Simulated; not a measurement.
Ionisation ladder of titanium, from Ti IX to Ti XVII. Each ion is in the ground configuration listed by NIST, and IE = E(next ion) - E(this ion). Calculated with a radial shooting solver on a logarithmic mesh with Libxc functionals: scalar-relativistic Kohn-Sham, r2SCAN, spin-polarised, spherical densities, finite nucleus; open shells are filled with parallel spins first; meta-GGA in the generalised Kohn-Sham scheme; Fermi nuclear charge, rms radius 3.5921 fm.

| species | configuration | E (hartree) | IE, Delta-SCF (eV) | -e(HOMO) (eV) | HOMO | <r> HOMO (bohr) | IE, NIST (eV) | kind | error (eV) |
|---|---|---|---|---|---|---|---|---|---|
| Ti IX | [Ne] 3s2 3p2 | -830.97631 | 192.86 | 181.46 | 3p up | 0.914 | 192.1 | semi-emp. | +0.8 |
| Ti X | [Ne] 3s2 3p1 | -823.88879 | 215.69 | 204.34 | 3p up | 0.893 | 215.9 | exp. | -0.2 |
| Ti XI | [Ne] 3s2 | -815.96217 | 263.65 | 254.16 | 3s | 0.868 | 265.1 | semi-emp. | -1.4 |
| Ti XII | [Ne] 3s1 | -806.27329 | 291.29 | 281.67 | 3s up | 0.850 | 291.50 | semi-emp. | -0.2 |
| Ti XIII | [Ne] | -795.56871 | 793.09 | 756.73 | 2p | 0.284 | 787.67 | exp. | +5.4 |
| Ti XIV | [He] 2s2 2p5 | -766.42330 | 866.42 | 829.79 | 2p down | 0.278 | 864 | semi-emp. | +2.4 |
| Ti XV | [He] 2s2 2p4 | -734.58310 | 939.01 | 903.12 | 2p down | 0.273 | 945 | semi-emp. | -5.5 |
| Ti XVI | [He] 2s2 2p3 | -700.07514 | 1052.1 | 1011.4 | 2p up | 0.264 | 1043 | semi-emp. | +9.6 |
| Ti XVII | [He] 2s2 2p2 | -661.41125 | 1134.0 | 1093.1 | 2p up | 0.259 | 1130.2 | semi-emp. | +3.8 |

Reference values: NIST Atomic Spectra Database (exp. = measured, semi-emp. = semi-empirical, theory = theoretical value adopted there). Errors are taken from the NIST values before rounding. The ionisation energy per charge of the ion left behind rises most, in proportion, at Ti XIII ([Ne]), from 24.274 to 61.007 eV. Against the entries that are not theoretical the mean signed error is +0.1 % and the largest +0.9 %. Open shells are spherical and high-spin; term and fine-structure splittings are not resolved.

Timing: 10 timed runs behind this took 0.07 to 3.8 s of wall time each (median 0.08 s), on one thread (processor not recorded).
